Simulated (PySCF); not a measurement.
The PySCF input for the anion of pyrrole deprotonated at a carbon next to nitrogen, with the N–H bond stretched to 1.8 times its length:
```python
from pyscf import gto, scf, mcscf
import numpy

mol = gto.M(
    atom='''
H    -0.00269788    0.00507493    2.93560209
N    -0.00126690    0.06226066    1.11454632
C    -0.00536836    1.24878006    0.38025704
C     0.00402321   -1.07819475    0.34249460
C    -0.00216324    0.74976132   -0.93377641
C     0.00353821   -0.66177312   -0.96168226
H     0.00762357   -2.07251365    0.77880786
H    -0.00381748    1.36563644   -1.83533637
H     0.00694517   -1.31087927   -1.83529748
''',
    basis='6-31g',
    charge=-1,
    verbose=4,
)

mf = scf.RHF(mol)
mf.kernel()
mc = mcscf.CASSCF(mf, 9, 10)
mc.fix_spin_(ss=0.0)
mc.kernel()
occ = numpy.linalg.eigvalsh(mc.fcisolver.make_rdm1(mc.ci, mc.ncas, mc.nelecas))[::-1]
ss = mc.fcisolver.spin_square(mc.ci, mc.ncas, mc.nelecas)[0]
print('natural occupations', occ.round(4), ' <S^2>', round(ss, 4))
```

Problem. Give the total energy at the level PySCF with CASSCF(10,9)/6-31G.

Solution. -208.0311 Eh

Problem. Estimate the SCF-reference HOMO energy that CASSCF(10,9)/6-31G returns for this input.

Solution. -1.80 eV

Problem. What is the computed natural occupations of the active orbitals (CASSCF(10,9)/6-31G)?

Solution. 1.99, 1.97, 1.95, 1.94, 1.65, 0.38, 0.07, 0.03, 0.01

Problem. Estimate the SCF-reference HOMO-LUMO gap that CASSCF(10,9)/6-31G returns for this input.

Solution. 8.02 eV

Problem. What number of basis functions does CASSCF(10,9)/6-31G give?

Solution. 53

Problem. Give the nuclear repulsion energy at the level CASSCF(10,9)/6-31G.

Solution. 148.8229 Eh
